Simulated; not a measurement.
Input for the program:
Input:
```yaml
crystal:
  periodic: [false, false, false]
  atoms:
    - {symbol: O, position_ang: [1.11329667, -0.00428073, -0.15043225]}
    - {symbol: Si, position_ang: [-0.40739510, 0.00156647, 0.05504854]}
    - {symbol: H, position_ang: [-1.09537136, 1.34344815, -0.09927575]}
    - {symbol: H, position_ang: [-0.89761417, -0.45334084, 1.41538614]}
    - {symbol: H, position_ang: [-1.20985646, -0.87779208, -0.88333201]}
basis:
  gaussian:
    orbitals: 6-31G*
total_charge: -1
magnetization: {spin_polarized: false}
correlation: {method: ccsd, diis_vectors: 4}
```

Question: Give the number of basis functions at the level CCSD/6-31G* in the program.

Answer: 40

Question: Give the T1 diagnostic at the level CCSD/6-31G*.

Answer: 0.016

Question: What is the computed coupled-cluster correlation energy (without the perturbative part) (CCSD/6-31G*)?

Answer: -0.2876 Eh

A gas-phase anion may not be bound at this level; its values then depend on the basis.
